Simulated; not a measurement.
All-electron atom: Cf+ in [Rn] 5f10.5 7s0.5 (fractional occupations, a model configuration).

Method: Dirac Kohn-Sham, LDA (Slater exchange, Perdew-Wang correlation), spin-unpolarised, spherical densities, finite nucleus; open shells fill j = l - 1/2 first; Fermi nuclear charge, rms radius 5.84 fm (estimated from 0.836 A^(1/3) + 0.57 fm); computed with a radial shooting solver on a logarithmic mesh with Libxc functionals.

Energy parts (hartree):
| part | energy |
|---|---|
| total | -33059.2981 |
| kinetic | 41944.5321 |
| electron-nucleus | -86696.7650 |
| Hartree | 12216.0037 |
| exchange-correlation | -523.0689 |

Orbitals (lengths in bohr, moments of r in powers of bohr):
orbital  occ.  eigenvalue (hartree)   <1/r>      <r^2>      <r>  small-component weight
1s1/2       2             -4961.658   137.6  0.0002184  0.01241                1.48e-01
2s1/2       2             -949.7973   35.34   0.003180  0.05120                3.53e-02
2p1/2       2             -919.4695   35.39   0.002153  0.04102                3.55e-02
2p3/2       4             -726.1547   24.53   0.003310  0.05209                2.92e-02
3s1/2       2             -244.5792   12.76    0.02063   0.1337                1.22e-02
3p1/2       2             -230.3870   12.69    0.01837   0.1250                1.22e-02
3p3/2       4             -185.1162   9.804    0.02441   0.1448                1.03e-02
3d3/2       4             -162.5376   9.712    0.01816   0.1244                1.02e-02
3d5/2       6             -153.6973   9.170    0.01975   0.1301                9.79e-03
4s1/2       2             -64.57417   5.479    0.09442   0.2889                4.55e-03
4p1/2       2             -57.98988   5.377    0.09325   0.2859                4.46e-03
4p3/2       4             -45.80581   4.383     0.1194   0.3242                3.73e-03
4d3/2       4             -35.32104   4.212     0.1168   0.3184                3.52e-03
4d5/2       6             -33.13343   4.020     0.1248   0.3295                3.35e-03
4f5/2       6             -19.30505   3.778     0.1142   0.3132                3.01e-03
4f7/2       8             -18.70539   3.706     0.1180   0.3185                2.94e-03
5s1/2       2             -14.80333   2.482     0.3894   0.5899                1.56e-03
5p1/2       2             -12.10768   2.372     0.4162   0.6085                1.46e-03
5p3/2       4              -8.99313   1.992     0.5345   0.6898                1.19e-03
5d3/2       4              -5.03313   1.771     0.6543   0.7587                9.75e-04
5d5/2       6              -4.57132   1.694     0.7042   0.7870                9.15e-04
5f5/2       6              -0.33437   1.133      1.858    1.209                4.46e-04
5f7/2     4.5              -0.27694   1.089      2.087    1.270                4.17e-04
6s1/2       2              -2.21674   1.025      1.928    1.312                3.69e-04
6p1/2       2              -1.43027  0.9032      2.443    1.471                2.91e-04
6p3/2       4              -0.96498  0.7328      3.513    1.761                2.00e-04
6d3/2       0              -0.22476  0.4194      11.24    3.069                6.06e-05
6d5/2       0              -0.20582  0.3897      12.87    3.286                5.15e-05
7s1/2     0.5              -0.32780  0.3437      14.85    3.635                4.37e-05
7p1/2       0              -0.20556  0.2724      23.33    4.547                2.72e-05
7p3/2       0              -0.16781  0.2340      31.40    5.284                2.14e-05

The highest occupied level is 5f7/2 at -7.536 eV. Summed over all electrons, <r^2> = 65.44 bohr^2, which gives a Langevin (diamagnetic) susceptibility term of -51.8 x 10^-6 cm^3/mol. The electron density at the nucleus is 1.023e+07 e/bohr^3.

The run behind this took 0.29 s (wall time) on one thread (processor not recorded).
